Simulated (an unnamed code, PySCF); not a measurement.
Atom: carbon atom, C, net charge 0, triplet state.

Wanted: ionisation energy to the doublet, in eV. Conventions: non-relativistic; UHF or UKS for open shells; each state is the SCF solution reached for its charge and spin; 6-31G* and kin with 6d, 5d where marked; no spin-orbit coupling.

| species | coefficient | E at M06-2X/6-31G* (5d) (PySCF), Eh | E at wB97X-V/def2-TZVPD (unnamed code), Eh |
|---|---|---|---|
| charge 1, doublet | +1 | -37.41638 | -37.42973 |
| charge 0, triplet | -1 | -37.82757 | -37.84665 |

Measured values: NIST ASD by pymatgen's periodic table; they hold spin-orbit and core effects.  Value to compare with, the measured value: 11.26 eV. 1 Eh = 27.2114 eV.

Problem. Work the quantity out at each level, and compare with the measured value.

Solution. 
- M06-2X/6-31G* (5d): the sum of coefficient times E is 0.41119 Eh, or 11.189 eV. Result: 11.19 eV. Its error against the measured value is -0.07 eV.
- wB97X-V/def2-TZVPD: the sum of coefficient times E is 0.41692 Eh, or 11.345 eV. Result: 11.34 eV. Its error against the measured value is 0.08 eV.

The unnamed code is an electronic-structure program.
